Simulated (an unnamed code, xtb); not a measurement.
# Isomers of C5H4F2O in order of energy

7 gas-phase structures of C5H4F2O, from a drawn sample of its isomers (lower ones may exist). Each was relaxed with GFN2-xTB; where two conformers were screened, the lower at r2SCAN-D4/def2-SVP is listed:

A. `FC1=CCC=C(F)O1`, a singlet
B. `FCc1occc1F`, a singlet
C. `FC1(F)C=COC=C1`, a singlet
D. `C=C/C(=C\F)C(=O)F`, a singlet
E. `C=C1OC=CC1(F)F`, a singlet
F. `Cc1occ(F)c1F`, a singlet
G. `O=C1C=C(F)C[C@@H]1F`, a singlet

Task: Which do you expect lowest at r2SCAN-D4/def2-SVP, and how would the others follow?

Result: Calculated order at r2SCAN-D4/def2-SVP: G (0.0), D (2.9), C (3.3), B (10.0), F (11.1), A (11.9), E (14.6) kcal/mol. Less than 1 kcal/mol parts D and C; F and A, so the order within those pairs means little.

Energies above the lowest of each column, in kcal/mol; the last columns are at PBE0-D3(BJ)/def2-SVP geometries and were run for some of them only (a dash: not run or not comparable):

| structure | GFN2-xTB | HF/STO-3G | r2SCAN-D4/def2-SVP | PBE0-D3(BJ)/def2-SVP | CCSD(T)/def2-SVP + ΔMP2/def2-TZVPP |
| --- | --- | --- | --- | --- | --- |
| G | 9.2 | 4.8 | 0.0 | 0.0 | 0.0 |
| D | 27.2 | 42.8 | 2.9 | 6.2 | 3.8 |
| C | 7.5 | 13.9 | 3.3 | 4.3 | 3.6 |
| B | 0.8 | 5.6 | 10.0 | 9.6 | 10.9 |
| F | 0.0 | 0.0 | 11.1 | 10.9 | 15.1 |
| A | 9.4 | 6.5 | 11.9 | 11.1 | – |
| E | 15.2 | 18.5 | 14.6 | – | – |

CCSD(T)/def2-SVP + ΔMP2/def2-TZVPP puts G lowest of those it was run on; GFN2-xTB picks F, HF/STO-3G picks F. CCSD(T)/def2-SVP + ΔMP2/def2-TZVPP orders those it was run on as G (0.0), C (3.6), D (3.8), B (10.9), F (15.1) kcal/mol. Less than 1 kcal/mol parts C and D, so the order within that pair means little. Flexible structures stand in one conformer each, not always the lowest. Frequencies (GFN2-xTB) were run for B, C, D, F, G alone. The ΔMP2 step shifts differences by up to 3.3 kcal/mol, which makes them less sure. ΔMP2 is the change of the MP2 energy from the smaller to the larger basis.

Over these structures GFN2-xTB departs from r2SCAN-D4/def2-SVP by 8.9 kcal/mol on average once a common shift is removed. The r2SCAN-D4/def2-SVP energy: about 1.6 s on a shared host (unnamed code).

Hardware for the timed runs behind this: 4 threads of Arm Neoverse V2. The machines were shared, and the unnamed code was a development build.
